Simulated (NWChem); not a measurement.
System: BNH$_{5}$Cl; SMILES of its parts BCl.N

NWChem input:

```
start job
memory heap 200 mb stack 900 mb global 1100 mb
geometry units angstroms noautoz
  B     -0.810982    -0.402310     0.000034
  H     -1.440314    -0.587263     1.035012
  H     -1.440050    -0.587455    -1.035056
  Cl     0.122302     1.211685     0.000035
  N      0.377546    -1.525574     0.000382
  H      0.980570    -1.409024    -0.828714
  H      0.003024    -2.486557     0.001407
  H      0.981344    -1.407394     0.828686
end
basis spherical
  B library 6-31g*
  H library 6-31g*
  Cl library 6-31g*
  N library 6-31g*
end
dft
  xc xwpbe 1.00 cpbe96 1.0 hfexch 1.00
  cam 0.2 cam_alpha 0.0 cam_beta 1.0
  iterations 150
  vectors input atomic output neutral.movecs
end
task dft energy
charge 1
dft
  odft
  mult 2
  vectors input atomic output cation.movecs
end
task dft energy
```

Output (shortened):

```
             Northwest Computational Chemistry Package (NWChem) 7.3.0
             --------------------------------------------------------

 CS  symmetry detected

                             Geometry "geometry" -> ""
                             -------------------------

 Output coordinates in angstroms (scale by  1.889725989 to convert to a.u.)

  No.       Tag          Charge          X              Y              Z
 ---- ---------------- ---------- -------------- -------------- --------------
    1 B                    5.0000    -0.80554273    -0.44098851     0.00000000
    2 H                    1.0000    -1.43551716    -0.62338366     1.03503401
    3 H                    1.0000    -1.43551716    -0.62338366    -1.03503401
    4 Cl                  17.0000     0.13453629     1.16905818     0.00000000
    5 N                    7.0000     0.37823996    -1.56925243     0.00000000
    6 H                    1.0000     0.98214024    -1.45443192    -0.82870000
    7 H                    1.0000    -0.00032926    -2.52864832     0.00000000
    8 H                    1.0000     0.98214024    -1.45443192     0.82870000

 Effective nuclear repulsion energy (a.u.)      98.2175031598

      Symmetry information
      --------------------

 Group name             Cs
 Group number              2
 Group order               2
 No. of unique centers     6

  pbe96 is a nonlocal functional; adding pw91lda local functional.

                                 NWChem DFT Module
                                 -----------------

 Summary of "ao basis" -> "ao basis" (spherical)
 ------------------------------------------------------------------------------
       Tag                 Description            Shells   Functions and Types
 ---------------- ------------------------------  ------  ---------------------
 B                           6-31g*                  6       14   3s2p1d
 H                           6-31g*                  2        2   2s
 Cl                          6-31g*                  8       18   4s3p1d
 N                           6-31g*                  6       14   3s2p1d

      Symmetry analysis of basis
      --------------------------

        a'         39
        a"         17

            General Information
            -------------------
          SCF calculation type: DFT
          Wavefunction type:  closed shell.
          No. of atoms     :     8
          No. of electrons :    34
           Alpha electrons :    17
            Beta electrons :    17
          Charge           :     0
          Spin multiplicity:     1
          Use of symmetry is: on ; symmetry adaption is: on
          Maximum number of iterations: 150
          AO basis - number of functions:    56
                     number of shells:    30
          Convergence on energy requested:  1.00D-06
          Convergence on density requested:  1.00D-05
          Convergence on gradient requested:  5.00D-04

              XC Information
              --------------
                     Hartree-Fock (Exact) Exchange  1.000
                     LC-wPBE(h)Exchange Functional  1.000
            Perdew 1991 LDA Correlation Functional  1.000 local
           PerdewBurkeErnz. Correlation Functional  1.000 non-local

           Range-Separation Parameters
           ---------------------------
           Alpha           :  0.00
           Beta            :  1.00
           Gamma           :  0.20
           Short-Range HF  :     F

             Grid Information
             ----------------
          Grid used for XC integration:  medium
          Radial quadrature: Mura-Knowles
          Angular quadrature: Lebedev.
          Tag              B.-S. Rad. Rad. Pts. Rad. Cut. Ang. Pts.
          ---              ---------- --------- --------- ---------
          B                   0.85       49           7.0       434
          H                   0.35       45          10.0       434
          Cl                  1.00       88          10.0       590
          N                   0.65       49           8.0       434
          Grid pruning is: on
          Number of quadrature shells:   321
          Spatial weights used:  Erf1

      Superposition of Atomic Density Guess
      -------------------------------------

 Sum of atomic energies:        -540.76157215

      Non-variational initial energy
      ------------------------------

 Total energy =    -542.022020
 1-e energy   =    -938.559312
 2-e energy   =     298.319789
 HOMO         =      -0.336933
 LUMO         =       0.104085

      Symmetry analysis of molecular orbitals - initial
      -------------------------------------------------

  Numbering of irreducible representations:

     1 a'          2 a"

  Orbital symmetries:

     1 a'          2 a'          3 a'          4 a'          5 a'
     6 a"          7 a'          8 a'          9 a'         10 a'
    11 a'         12 a"         13 a'         14 a"         15 a'
    16 a'         17 a"         18 a'         19 a'         20 a'
    21 a"         22 a'         23 a'         24 a"         25 a'
    26 a'         27 a"

   convergence    iter        energy       DeltaE   RMS-Dens  Diis-err
 ---------------- ----- ----------------- --------- --------- ---------
 d= 0,ls=0.0,diis     1   -542.5232941502 -6.41D+02  1.22D-02  3.65D-01
 d= 0,ls=0.0,diis     2   -542.5609917229 -3.77D-02  5.45D-03  6.45D-02
 d= 0,ls=0.0,diis     3   -542.5680138447 -7.02D-03  1.62D-03  1.58D-02
 d= 0,ls=0.0,diis     4   -542.5700248301 -2.01D-03  3.47D-04  5.62D-04
 d= 0,ls=0.0,diis     5   -542.5700886867 -6.39D-05  1.40D-04  6.64D-05
  Resetting Diis
 d= 0,ls=0.0,diis     6   -542.5700975501 -8.86D-06  4.41D-05  1.76D-06
 d= 0,ls=0.0,diis     7   -542.5700979451 -3.95D-07  1.08D-05  9.78D-08
 d= 0,ls=0.0,diis     8   -542.5700979593 -1.43D-08  3.13D-06  3.51D-08

         Total DFT energy =     -542.570097959338
      One electron energy =     -941.535601083286
           Coulomb energy =      341.578967565348
    Exchange-Corr. energy =      -40.830967601217
 Nuclear repulsion energy =       98.217503159817

 Numeric. integr. density =       34.000006489190

                  Occupations of the irreducible representations
                  ----------------------------------------------

                     irrep           alpha         beta
                     --------     --------     --------
                     a'               13.0         13.0
                     a"                4.0          4.0

                       DFT Final Molecular Orbital Analysis
                       ------------------------------------

 Vector   15  Occ=2.000000D+00  E=-3.859321D-01  Symmetry=a'
              MO Center= -4.3D-01,  3.8D-01,  5.5D-12, r^2= 2.6D+00
   Bfn.  Coefficient  Atom+Function         Bfn.  Coefficient  Atom+Function
  ----- ------------  ---------------      ----- ------------  ---------------
    26      0.525629  4 Cl py                 3     -0.248920  1 B  px
    30      0.225806  4 Cl py                22     -0.208909  4 Cl py
     4     -0.194555  1 B  py                16      0.141936  2 H  s
    18      0.141936  3 H  s                 25      0.140585  4 Cl px
    15      0.128578  2 H  s                 17      0.128578  3 H  s

 Vector   16  Occ=2.000000D+00  E=-3.293997D-01  Symmetry=a'
              MO Center=  3.6D-02,  8.9D-01, -2.2D-15, r^2= 1.9D+00
   Bfn.  Coefficient  Atom+Function         Bfn.  Coefficient  Atom+Function
  ----- ------------  ---------------      ----- ------------  ---------------
    25      0.607620  4 Cl px                29      0.340289  4 Cl px
    26     -0.300404  4 Cl py                21     -0.239539  4 Cl px
    30     -0.198003  4 Cl py                42     -0.185893  5 N  s
    22      0.119015  4 Cl py                40     -0.112921  5 N  py
    16      0.088887  2 H  s                 18      0.088887  3 H  s

 Vector   17  Occ=2.000000D+00  E=-3.055843D-01  Symmetry=a"
              MO Center= -3.3D-01,  5.5D-01,  2.6D-15, r^2= 2.6D+00
   Bfn.  Coefficient  Atom+Function         Bfn.  Coefficient  Atom+Function
  ----- ------------  ---------------      ----- ------------  ---------------
    27      0.600044  4 Cl pz                31      0.360410  4 Cl pz
    23     -0.235554  4 Cl pz                 5     -0.222589  1 B  pz
    16     -0.220547  2 H  s                 18      0.220547  3 H  s
    15     -0.155730  2 H  s                 17      0.155730  3 H  s
    52     -0.060398  6 H  s                 56      0.060398  8 H  s

 Vector   18  Occ=0.000000D+00  E= 8.517750D-02  Symmetry=a'
              MO Center=  5.6D-01, -1.8D+00,  2.5D-14, r^2= 3.4D+00
   Bfn.  Coefficient  Atom+Function         Bfn.  Coefficient  Atom+Function
  ----- ------------  ---------------      ----- ------------  ---------------
    42      1.594387  5 N  s                 54     -0.886553  7 H  s
    52     -0.784953  6 H  s                 56     -0.784953  8 H  s
     6      0.283930  1 B  s                 44     -0.255177  5 N  py
    38      0.221205  5 N  s                 43      0.221777  5 N  px
     8      0.162750  1 B  py                28     -0.147949  4 Cl s

 Vector   19  Occ=0.000000D+00  E= 1.489776D-01  Symmetry=a'
              MO Center=  3.2D-01, -2.1D+00, -5.2D-14, r^2= 3.0D+00
   Bfn.  Coefficient  Atom+Function         Bfn.  Coefficient  Atom+Function
  ----- ------------  ---------------      ----- ------------  ---------------
    54      1.482822  7 H  s                 52     -0.753628  6 H  s
    56     -0.753628  8 H  s                 44      0.701565  5 N  py
    43      0.637560  5 N  px                40      0.297758  5 N  py
    39      0.280460  5 N  px                 6      0.185722  1 B  s
    53      0.175187  7 H  s                 30      0.162531  4 Cl py

 Vector   20  Occ=0.000000D+00  E= 1.546430D-01  Symmetry=a"
              MO Center=  9.9D-01, -1.4D+00,  1.9D-14, r^2= 2.7D+00
   Bfn.  Coefficient  Atom+Function         Bfn.  Coefficient  Atom+Function
  ----- ------------  ---------------      ----- ------------  ---------------
    52      1.306843  6 H  s                 56     -1.306843  8 H  s
    45      0.943395  5 N  pz                41      0.427830  5 N  pz
    51      0.151171  6 H  s                 55     -0.151171  8 H  s
    16     -0.136854  2 H  s                 18      0.136854  3 H  s
    27      0.078301  4 Cl pz                 9      0.054483  1 B  pz

     Multipole analysis of the density
     ---------------------------------

     L   x y z        total         alpha         beta         nuclear
     -   - - -        -----         -----         ----         -------
     0   0 0 0     -0.000000    -17.000000    -17.000000     34.000000

     1   1 0 0      1.147203      0.573602      0.573602     -0.000000
     1   0 1 0     -2.284680     -1.142340     -1.142340      0.000000
     1   0 0 1      0.000000      0.000000      0.000000      0.000000

     2   2 0 0    -20.687021    -29.277779    -29.277779     37.868537
     2   1 1 0     -2.656488      0.048854      0.048854     -2.754196
     2   1 0 1     -0.000000     -0.000000     -0.000000      0.000000
     2   0 2 0    -15.061577   -101.889194   -101.889194    188.716811
     2   0 1 1     -0.000000     -0.000000     -0.000000      0.000000
     2   0 0 2    -20.111987    -16.334064    -16.334064     12.556141

                                 NWChem DFT Module
                                 -----------------

      Symmetry analysis of basis
      --------------------------

        a'         39
        a"         17

            General Information
            -------------------
          SCF calculation type: DFT
          Wavefunction type:  spin polarized.
          No. of atoms     :     8
          No. of electrons :    33
           Alpha electrons :    17
            Beta electrons :    16
          Charge           :     1
          Spin multiplicity:     2
          Use of symmetry is: on ; symmetry adaption is: on
          Maximum number of iterations: 150
          This is a Direct SCF calculation.
          AO basis - number of functions:    56
                     number of shells:    30
          Convergence on energy requested:  1.00D-06
          Convergence on density requested:  1.00D-05
          Convergence on gradient requested:  5.00D-04

              XC Information
              --------------
                     Hartree-Fock (Exact) Exchange  1.000
                     LC-wPBE(h)Exchange Functional  1.000
            Perdew 1991 LDA Correlation Functional  1.000 local
           PerdewBurkeErnz. Correlation Functional  1.000 non-local

           Range-Separation Parameters
           ---------------------------
           Alpha           :  0.00
           Beta            :  1.00
           Gamma           :  0.20
           Short-Range HF  :     F

             Grid Information
             ----------------
          Grid used for XC integration:  medium
          Radial quadrature: Mura-Knowles
          Angular quadrature: Lebedev.
          Tag              B.-S. Rad. Rad. Pts. Rad. Cut. Ang. Pts.
          ---              ---------- --------- --------- ---------
          B                   0.85       49           7.0       434
          H                   0.35       45          10.0       434
          Cl                  1.00       88          10.0       590
          N                   0.65       49           8.0       434
          Grid pruning is: on
          Number of quadrature shells:   321
          Spatial weights used:  Erf1

      Superposition of Atomic Density Guess
      -------------------------------------

 Sum of atomic energies:        -540.76157215

 Renormalizing density from      34.00 to     33

      Non-variational initial energy
      ------------------------------

 Total energy =    -531.707495
 1-e energy   =    -910.954627
 2-e energy   =     281.029628
 HOMO         =      -0.618345
 LUMO         =      -0.170357

   Symmetry analysis of molecular orbitals - initial alpha
   -------------------------------------------------------

  Numbering of irreducible representations:

     1 a'          2 a"

  Orbital symmetries:

     1 a'          2 a'          3 a'          4 a'          5 a'
     6 a"          7 a'          8 a'          9 a'         10 a'
    11 a'         12 a"         13 a'         14 a"         15 a'
    16 a'         17 a"         18 a'         19 a'         20 a'
    21 a"         22 a'         23 a'         24 a"         25 a'
    26 a'         27 a"

   Symmetry analysis of molecular orbitals - initial beta
   ------------------------------------------------------

  Numbering of irreducible representations:

     1 a'          2 a"

  Orbital symmetries:

     1 a'          2 a'          3 a'          4 a'          5 a'
     6 a"          7 a'          8 a'          9 a'         10 a'
    11 a'         12 a"         13 a'         14 a"         15 a'
    16 a'         17 a"         18 a'         19 a'         20 a'
    21 a"         22 a'         23 a'         24 a"         25 a'
    26 a'         27 a"

[...]
```

Level: LC-wPBE (HJS exchange hole, range parameter 0.2 per bohr)/6-31G* (spherical d), vertical spin-unrestricted ions. Coordinates come from a PBE-D3(BJ)/def2-SVP optimisation.
